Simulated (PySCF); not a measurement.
Isomers of C8H13OP, mass 156.070 u with the commonest isotopes. Method: PBE0/pcSseg-1 in PySCF (dipole) on a GFN2-xTB geometry, gas phase. One conformer each, none proved a minimum here; rigid rotors.

Question: Order these by rotational constant A, largest first.
A. `[CH2:1]=[CH:2][P:3]1[CH2:4][CH2:5][C:6]([O:7][CH3:8])=[C:9]1[CH3:10]` with C1–C2–P3–C4 159°, C5–C6–O7–C8 -8°, C2–P3–C4–C5 79°, P3–C4–C5–C6 19°, C4–C5–C6–O7 169°, C2–P3–C9–C6 -88°
B. `[CH2:1]=[CH:2][P@:3]1(=[O:4])[CH2:5][CH:6]=[C:7]([CH2:8][CH3:9])[CH2:10]1` with C1–C2–P3–O4 -1°, C6–C7–C8–C9 115°, C2–P3–C5–C6 -83°, P3–C5–C6–C7 -17°, C6–C7–C10–P3 18°, C2–P3–C10–C7 83°
C. `[CH2:1]=[CH:2][CH2:3][P:4]1[CH2:5][CH2:6][C:7](=[O:8])[CH2:9][CH2:10]1` with C1–C2–C3–P4 113°, C2–C3–P4–C5 -77°, C3–P4–C5–C6 -159°, P4–C5–C6–C7 64°, C5–C6–C7–O8 118°, C6–C7–C9–C10 61°
D. `[CH2:1]=[CH:2][C@@H:3]1[CH2:4][P@@:5](=[O:6])([CH:7]=[CH2:8])[C@@H:9]1[CH3:10]` with C1–C2–C3–C4 -133°, C4–P5–C7–C8 -139°, C2–C3–C4–P5 -140°, C3–C4–P5–O6 134°, C4–P5–C9–C10 103°, C2–C3–C9–P5 139°
E. `Cc1oc(C(C)(C)C)cp1`
F. `[CH2:1]=[CH:2][P@@:3]([CH3:4])(=[O:5])[C:6]1=[CH:7][CH2:8][CH2:9][CH2:10]1` with C1–C2–P3–C4 -128°, C2–P3–C6–C7 -127°, C6–C7–C8–C9 12°, C7–C8–C9–C10 -20°, C8–C9–C10–C6 21°, P3–C6–C10–C9 168°

Answer: C (2440 MHz), D (2274 MHz), B (2218 MHz), E (2088 MHz), F (1949 MHz), A (1878 MHz).

Question: Order these by radius of gyration √(Σ m r²/M), largest first.
A. `[CH2:1]=[CH:2][C@@H:3]1[CH2:4][P@@:5](=[O:6])([CH:7]=[CH2:8])[C@@H:9]1[CH3:10]` with C1–C2–C3–C4 -133°, C4–P5–C7–C8 -139°, C2–C3–C4–P5 -140°, C3–C4–P5–O6 134°, C4–P5–C9–C10 103°, C2–C3–C9–P5 139°
B. `[CH2:1]=[CH:2][CH2:3][P:4]1[CH2:5][CH2:6][C:7](=[O:8])[CH2:9][CH2:10]1` with C1–C2–C3–P4 113°, C2–C3–P4–C5 -77°, C3–P4–C5–C6 -159°, P4–C5–C6–C7 64°, C5–C6–C7–O8 118°, C6–C7–C9–C10 61°
C. `Cc1oc(C(C)(C)C)cp1`

Answer: B (2.453 Å), A (2.342 Å), C (2.310 Å).

Question: Order these by rotational constant B, smallest first.
A. `[CH2:1]=[CH:2][CH2:3][P:4]1[CH2:5][CH2:6][C:7](=[O:8])[CH2:9][CH2:10]1` with C1–C2–C3–P4 113°, C2–C3–P4–C5 -77°, C3–P4–C5–C6 -159°, P4–C5–C6–C7 64°, C5–C6–C7–O8 118°, C6–C7–C9–C10 61°
B. `CC(C)(c1cpc(C)o1)C`
C. `[CH2:1]=[CH:2][C@@H:3]1[CH2:4][P@@:5](=[O:6])([CH:7]=[CH2:8])[C@@H:9]1[CH3:10]` with C1–C2–C3–C4 -133°, C4–P5–C7–C8 -139°, C2–C3–C4–P5 -140°, C3–C4–P5–O6 134°, C4–P5–C9–C10 103°, C2–C3–C9–P5 139°
D. `[CH2:1]=[CH:2][P@:3]1(=[O:4])[CH2:5][CH:6]=[C:7]([CH2:8][CH3:9])[CH2:10]1` with C1–C2–P3–O4 -1°, C6–C7–C8–C9 115°, C2–P3–C5–C6 -83°, P3–C5–C6–C7 -17°, C6–C7–C10–P3 18°, C2–P3–C10–C7 83°

Answer: A (643.4 MHz), D (675.6 MHz), C (718.8 MHz), B (781.0 MHz).

| SMILES | point group | Ia (u·Å²) | Ib (u·Å²) | Ic (u·Å²) | κ | μa (D) | μb (D) | μc (D) |
| --- | --- | --- | --- | --- | --- | --- | --- | --- |
| Cc1oc(C(C)(C)C)cp1 | near Cs | 242.07 | 647.13 | 775.83 | -0.82 | 1.33 | 1.06 | 0.02 |
| C=CCP1CCC(=O)CC1 | C1 | 207.14 | 785.46 | 885.90 | -0.92 | 2.08 | 0.88 | 0.51 |
| C=C[C@@H]1C[P@@](=O)(C=C)[C@@H]1C | C1 | 222.24 | 703.13 | 786.71 | -0.91 | 1.63 | 2.75 | 1.54 |
| C=CP1CCC(OC)=C1C | C1 | 269.14 | 647.70 | 750.95 | -0.82 | 2.09 | 1.60 | 1.30 |
| C=C[P@@](C)(=O)C1=CCCC1 | C1 | 259.27 | 692.88 | 703.83 | -0.98 | 1.89 | 2.49 | 2.30 |
| C=C[P@]1(=O)CC=C(CC)C1 | C1 | 227.87 | 748.07 | 766.36 | -0.98 | 2.56 | 2.17 | 2.20 |
| C#C[P@]1(=O)CC[C@@H](C)CC1 | Cs | 207.56 | 704.28 | 729.08 | -0.97 | 0.97 | 0.01 | 3.96 |

Run times: 7 timed runs behind this (PBE0/pcSseg-1 NMR shielding; inputs of 23 atoms) took 47 s to 2.4 min of wall time each (median 97 s), on one thread of various Arm Neoverse and Intel Xeon processors (where recorded). Some hosts were shared, so the times are rough.
